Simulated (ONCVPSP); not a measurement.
**Building the ONCV potential for Be (Wu-Cohen, scalar-relativistic).**

- Element: beryllium
- Generator: ONCVPSP 4.0.1
- Type: optimised norm-conserving Vanderbilt (ONCV)
- Functional: Wu-Cohen
- Relativity: scalar-relativistic
- Frozen core: [He]
- Valence charge: 2
- Reference configuration: 2s2
- Partial waves: 2s: rc 2.05 bohr, ncon 4, nbas 9, qcut 2.5 1/bohr, 2 projectors, debl 5.45 Ha; p scattering state at 0.21 Ha: rc 1.70 bohr, ncon 3, nbas 6, qcut 5.7 1/bohr, 2 projectors, debl 3.6 Ha; d scattering state at 0.16 Ha: rc 2.05 bohr, ncon 5, nbas 9, qcut 5.5 1/bohr, 1 projector
- Local potential: polynomial inside 1.50 bohr (lpopt 4, dvloc0 0 Ha)
- Core correction: polynomial model core, fcfact 0.4

In the p channel the program set the typed energies aside and used 0.050, 3.650 Ha.

Results:

```json
{"Cutoffs needed": "7.4 Ha and 49 Ha (the cutoffs (Ha) at which the residual kinetic energy of the hardest occupied pseudo-wave falls to 1 and 0.1 mHa per electron) The cutoffs count occupied waves only; projector 2 of the s channel, the hardest unoccupied one, needs 63 Ha at the loose tolerance.", "Ghost test": "no bound ghost flagged; no localised positive-energy state flagged", "Largest excitation error": "-35 meV (all-electron minus pseudo) for 2s0 2p1, out of 4 test configurations", "rms error of d²Exc/dni dnj": "0.86 mHa without and 0.01 mHa with the model core"}
```

Generation and tests took about 3.4 s on one core of a shared server CPU.
